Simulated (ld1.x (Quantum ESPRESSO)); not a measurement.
**Configuration tests for bismuth (PAW)**

bismuth (Bi), PAW, made with ld1.x (Quantum ESPRESSO) 7.5 (LDA (PZ), scalar-relativistic). Core [Kr] 4d10 4f14, reference 5s2 5p6 5d10 6s2 6p2 (charge +1). Waves: 5s (bound): rcut 1.20, rcutus 1.35 bohr; 6s (bound): rcut 1.20, rcutus 1.35 bohr; 5p (bound): rcut 1.30, rcutus 1.80 bohr; 6p (bound): rcut 1.30, rcutus 1.80 bohr; 5d (bound): rcut 1.05, rcutus 1.10 bohr; 5d channel at -2.1 Ry: rcut 1.05, rcutus 1.10 bohr. Local part: all-electron potential smoothed inside 0.95 bohr (lloc = -1). Core correction: a·sin(br)/r model core, default radius (ld1.x builds one for every PAW set, though the input has nlcc=.false.). Augmentation charge: BESSEL, radius 0.90 bohr.

Energies are relative to the spin-unpolarised reference configuration 5s2 5p6 5d10 6s2 6p2; without spin polarisation the order of configurations can differ from experiment. Spin-polarised rows fill each open shell by Hund’s rule, majority spin first. The frozen-core shift is the all-electron ΔE with the core orbitals held at their reference shape minus the fully relaxed ΔE.

Its overlap operator is not positive definite in a basis up to 400 Ry (lowest eigenvalue s -0.43), so the file is unfit for use: the generalised eigenproblem breaks down once the basis is large enough, and its test numbers describe a broken file.

| valence configuration | charge | ΔE all-electron (eV) | error AE − PS (meV) | frozen-core shift (meV) |
| --- | --- | --- | --- | --- |
| 5s2 5p6 5d10 6s2 6p3 | 0 | -8.154 | +3.7 | -3.0 |
| 5s2 5p6 5d10 6s2 6p1 | +2 | 15.565 | -6.4 | +6.1 |
| 5s2 5p6 5d10 6s2 6p0 | +3 | 39.280 | -18 | +16 |
| 5s1 5p6 5d10 6s2 6p3 | +1 | 157.991 | -143 | +152 |
| 5s2 5p5 5d10 6s2 6p3 | +1 | 95.182 | -111 | +112 |
| 5s2 5p6 5d9 6s2 6p4 | 0 | 15.969 | +2.9 | -4.1 |
| 5s2 5p6 5d10 6s2 6p2.5 | +0.5 | -4.946 | +2.1 | -1.8 |
| 5s2 5p6 5d10 6s2 6p2 (spin-polarised) | +1 | -0.552 | +0.6 | -0.2 |
| 5s2 5p6 5d10 6s2 6p3 (spin-polarised) | 0 | -9.178 | +5.1 | -3.4 |

Levels in the configuration 5s2 5p6 5d10 6s2 6p1:

```
level  all-electron (eV)  pseudo (eV)
   5s           -175.698     -175.692
   5p           -113.613     -113.603
   5d            -44.715      -44.710
   6s            -31.121      -31.118
   6p            -19.549      -19.548
```

A variational frozen-core shift is positive and of second order in the change. This column holds negative values, so the frozen-core run of ld1.x carries numerical noise or an error of first order here, and the column gives no more than the rough size of the effect.

The ghost test of this file was not conclusive.

Run time: the run behind this took 5.3 s of wall time on one thread (processor not recorded).
